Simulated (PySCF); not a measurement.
Precursor series Zr NH2-OCH3. Gas-phase values, no solvent. One relaxed conformer stands for each flexible species; it need not be the lowest.

These are PySCF 2.14.0 with TPSSh-D3(BJ)/def2-TZVP // PBE-D3(BJ)/def2-SVP values and carry that method's errors. 

| species | HOMO–LUMO gap (eV) | charge on the central atom (Mulliken) (e) | coordination number | LUMO (eV) | mean distance from the central atom to its bonded neighbours (Å) |
|---|---|---|---|---|---|
| 0 of 4 NH2 replaced by OCH3 ([Zr(NH2)4]) | 5.58 | 1.72 | 4 | -0.35 | 2.059 |
| 1 of 4 NH2 replaced by OCH3 ([Zr(NH2)3(OCH3)]) | 5.72 | 1.73 | 4 | -0.22 | 2.032 |
| 2 of 4 NH2 replaced by OCH3 ([Zr(NH2)2(OCH3)2]) | 5.42 | 1.74 | 4 | -0.45 | 2.005 |
| 3 of 4 NH2 replaced by OCH3 ([Zr(NH2)(OCH3)3]) | 5.83 | 1.75 | 4 | -0.18 | 1.976 |
| 4 of 4 NH2 replaced by OCH3 ([Zr(OCH3)4]) | 6.63 | 1.77 | 4 | -0.08 | 1.945 |
